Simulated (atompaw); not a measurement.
**Plane-wave convergence, PAW (atompaw) potential for P (Z = 15)**

- Element: phosphorus
- Generator: atompaw 4.2.0.5
- Type: PAW
- Functional: PBEsol
- Relativity: scalar-relativistic
- Frozen core: [Ne]
- Valence charge: 5
- Reference configuration: 3s2 3p2 (charge +1)
- Partial waves: 3s (bound): rc 1.40 bohr; 3s channel at 0.3 Ry: rc 1.40 bohr; 3p (bound): rc 1.40 bohr; 3p channel at -0.25 Ry: rc 1.40 bohr; 3d channel at 0.3 Ry: rc 1.35 bohr; 3d channel at 2.7 Ry: rc 1.40 bohr
- Local potential: troulliermartins scheme with l = 3 at 0.5 Ry, radius 1.00 bohr
- Core correction: smooth core density matched at 0.80 bohr
- Augmentation charge: sinc compensation charge, radius 1.25 bohr; PAW radius 1.40 bohr; waves and projectors: custom polynom2 7 10 vanderbiltortho

The pseudo-atom Hamiltonian at the reference potential is diagonalised in spherical Bessel functions j_l(qr) that vanish at 20 bohr, with q² up to the cutoff. All-electron valence levels (Ry): 3s -1.7072, 3p -1.0423.

Q: How do the lowest levels (Ry) of each channel move with the cutoff, and are there ghosts?

A:

```json
{"cutoff (Ry)": "8", "s #1": "-1.7112", "s #2": "-0.3554", "s #3": "-0.1215", "p #1": "-1.0372", "p #2": "-0.2285", "d #1": "-0.2489", "d #2": "-0.0842", "f #1": "-0.0499", "f #2": "0.0486", "Σ f·Δε (mRy)": "18.1"}
{"cutoff (Ry)": "10", "s #1": "-1.7132", "s #2": "-0.3557", "s #3": "-0.1215", "p #1": "-1.0411", "p #2": "-0.2294", "d #1": "-0.2569", "d #2": "-0.0864", "f #1": "-0.0499", "f #2": "0.0486", "Σ f·Δε (mRy)": "14.4"}
{"cutoff (Ry)": "12", "s #1": "-1.7141", "s #2": "-0.3558", "s #3": "-0.1216", "p #1": "-1.0417", "p #2": "-0.2296", "d #1": "-0.2642", "d #2": "-0.0884", "f #1": "-0.0499", "f #2": "0.0486", "Σ f·Δε (mRy)": "14.8"}
{"cutoff (Ry)": "15", "s #1": "-1.7142", "s #2": "-0.3558", "s #3": "-0.1216", "p #1": "-1.0418", "p #2": "-0.2296", "d #1": "-0.2705", "d #2": "-0.0900", "f #1": "-0.0499", "f #2": "0.0486", "Σ f·Δε (mRy)": "14.8"}
{"cutoff (Ry)": "21", "s #1": "-9.0831", "s #2": "-1.7062", "s #3": "-0.3544", "p #1": "-1.0420", "p #2": "-0.2296", "d #1": "-0.2784", "d #2": "-0.0920", "f #1": "-0.0499", "f #2": "0.0486", "Σ f·Δε (mRy)": "2.5"}
{"cutoff (Ry)": "25", "s #1": "-18.3280", "s #2": "-1.7071", "s #3": "-0.3545", "p #1": "-1.0421", "p #2": "-0.2297", "d #1": "-0.2791", "d #2": "-0.0921", "f #1": "-0.0499", "f #2": "0.0486", "Σ f·Δε (mRy)": "0.6"}
{"cutoff (Ry)": "30", "s #1": "-30.5447", "s #2": "-1.7071", "s #3": "-0.3545", "p #1": "-1.0421", "p #2": "-0.2297", "d #1": "-0.2792", "d #2": "-0.0922", "f #1": "-0.0499", "f #2": "0.0486", "Σ f·Δε (mRy)": "0.4"}
{"cutoff (Ry)": "35", "s #1": "-38.4641", "s #2": "-1.7071", "s #3": "-0.3545", "p #1": "-1.0422", "p #2": "-0.2297", "d #1": "-0.2792", "d #2": "-0.0922", "f #1": "-0.0499", "f #2": "0.0486", "Σ f·Δε (mRy)": "0.4"}
{"cutoff (Ry)": "400", "s #1": "-46.6022", "s #2": "-1.7072", "s #3": "-0.3545", "p #1": "-1.0422", "p #2": "-0.2297", "d #1": "-0.2796", "d #2": "-0.0922", "f #1": "-0.0499", "f #2": "0.0486", "Σ f·Δε (mRy)": "0.0"}
```

Result: ghost state, extra bound levels that the all-electron valence spectrum of the same l lacks: s at -634.1 eV (a true bound ghost makes a file unfit for plane-wave use); 10 mRy is reached at 21 Ry and 1 mRy at 25 Ry.

Timing: the atompaw run behind this took 0.81 s on one thread (processor not recorded).
